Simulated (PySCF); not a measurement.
Species: trans-Ru(SiH3)2(CO)4, C4H6O4RuSi2 (singlet state).
Bonds: Ru1–Si2, Ru1–Si6, Ru1–C10, Ru1–C12, Ru1–C14, Ru1–C16, C10–O11, C12–O13, C14–O15, C16–O17. Hydrogens: H3, H4, H5 on Si2; H7, H8, H9 on Si6.

Computed by this run: PBE0-D3(BJ)/def2-SVP geometry optimisation, gas phase, def2 core potentials past Kr in PySCF; density fitting, grid level 1; the optimiser is geomeTRIC in internal coordinates, started from a GFN2-xTB structure with every atom displaced at random (about 0.03 Å).

The end geometry, which sets the zero of energy:
```
atom  x, y, z in Å
Ru1    -0.0025   -0.0036    0.0033
Si2    -0.0125   -0.0109    2.4907
H3     -1.3850   -0.2179    3.0562
H4      0.4948    1.2775    3.0646
H5      0.8501   -1.0986    3.0566
Si6     0.0104    0.0167   -2.4838
H7     -0.3171   -1.3238   -3.0687
H8      1.3425    0.4149   -3.0436
H9     -0.9914    0.9812   -3.0443
C10     1.9317   -0.0208    0.0175
O11     3.0699   -0.0307    0.0209
C12    -1.9368    0.0116   -0.0227
O13    -3.0750    0.0191   -0.0348
C14     0.0145    1.9306    0.0100
O15     0.0249    3.0686    0.0184
C16    -0.0194   -1.9381    0.0090
O17    -0.0277   -3.0763    0.0109
```

**Question.** These geometries come from the run, each turned onto the end geometry. Order them by energy, lowest first.
A.
```
atom  x, y, z in Å
Ru1    -0.0024   -0.0130    0.0068
Si2    -0.0166   -0.0121    2.4930
H3     -1.3866   -0.2213    3.0633
H4      0.4953    1.2779    3.0608
H5      0.8555   -1.0902    3.0641
Si6    -0.0024    0.0309   -2.4798
H7     -0.3255   -1.3058   -3.0759
H8      1.3282    0.4331   -3.0415
H9     -1.0054    1.0015   -3.0270
C10     1.9322   -0.0328    0.0271
O11     3.0703   -0.0405    0.0350
C12    -1.9346    0.0028   -0.0337
O13    -3.0744    0.0179   -0.0618
C14     0.0166    1.9176   -0.0056
O15     0.0423    3.0549   -0.0141
C16    -0.0076   -1.9418    0.0224
O17    -0.0137   -3.0798    0.0273
```
B.
```
atom  x, y, z in Å
Ru1     0.0611   -0.0766    0.0116
Si2    -0.0189   -0.0245    2.4497
H3     -1.3784   -0.2652    3.0520
H4      0.5484    1.2526    3.0749
H5      0.8586   -1.0542    3.0394
Si6    -0.0107    0.0238   -2.4657
H7     -0.2932   -1.2929   -3.0855
H8      1.3310    0.4051   -3.0950
H9     -0.9734    0.9569   -3.0117
C10     1.8797   -0.0241    0.0552
O11     3.0052   -0.0345    0.0657
C12    -1.8702    0.0213   -0.0024
O13    -3.1164    0.0602   -0.0611
C14    -0.0300    1.8964    0.0056
O15     0.0202    2.9998   -0.0220
C16    -0.0199   -1.8459    0.0349
O17    -0.0215   -2.9988    0.0146
```
C.
```
atom  x, y, z in Å
Ru1     0.0018   -0.0361    0.0101
Si2    -0.0230   -0.0143    2.4985
H3     -1.3794   -0.2363    3.0887
H4      0.5130    1.2624    3.0714
H5      0.8678   -1.0799    3.0682
Si6    -0.0213    0.0383   -2.4790
H7     -0.3227   -1.3018   -3.0805
H8      1.3104    0.4302   -3.0452
H9     -1.0207    1.0125   -3.0289
C10     1.9522   -0.0436    0.0465
O11     3.0916   -0.0461    0.0679
C12    -1.9521   -0.0082   -0.0465
O13    -3.0848    0.0174   -0.0958
C14     0.0083    1.9792   -0.0204
O15     0.0513    3.1072   -0.0455
C16    -0.0040   -1.9679    0.0244
O17    -0.0169   -3.1137    0.0265
```
D.
```
atom  x, y, z in Å
Ru1    -0.0023   -0.0267    0.0080
Si2    -0.0294    0.0044    2.4942
H3     -1.3960   -0.2061    3.0708
H4      0.4908    1.2938    3.0543
H5      0.8497   -1.0645    3.0767
Si6    -0.0084    0.0270   -2.4789
H7     -0.3221   -1.3124   -3.0767
H8      1.3227    0.4247   -3.0409
H9     -1.0107    0.9997   -3.0298
C10     1.9366   -0.0311    0.0174
O11     3.0755   -0.0300    0.0229
C12    -1.9338   -0.0146   -0.0306
O13    -3.0678    0.0025   -0.0634
C14     0.0283    1.9197    0.0205
O15     0.0683    3.0534    0.0207
C16    -0.0088   -1.9505    0.0011
O17    -0.0212   -3.0900   -0.0059
```

**Answer.** A (0.003 eV), D (0.009 eV), C (0.080 eV), B (1.358 eV).

In the order of the answer:

| step | E above end (eV) | largest force (eV/Å) | rms force component (eV/Å) | rms distance from end (Å) | rms bond change (Å) | bond most changed (Å) |
| --- | --- | --- | --- | --- | --- | --- |
| 3 | 0.003 | 0.27 | 0.058 | 0.020 | 0.002 | Ru1–C16 -0.006 |
| 2 | 0.009 | 0.53 | 0.147 | 0.026 | 0.005 | Ru1–C14 +0.012 |
| 1 | 0.080 | 1.96 | 0.383 | 0.043 | 0.022 | Ru1–C14 +0.081 |
| 0 | 1.358 | 9.72 | 2.403 | 0.065 | 0.063 | Ru1–C16 -0.163 |

The cost below is that of the whole optimisation. On one thread of an Arm Neoverse V1, no GPU (shared host), this took 4.8 min of wall time and 1.3 GiB of memory at its peak.
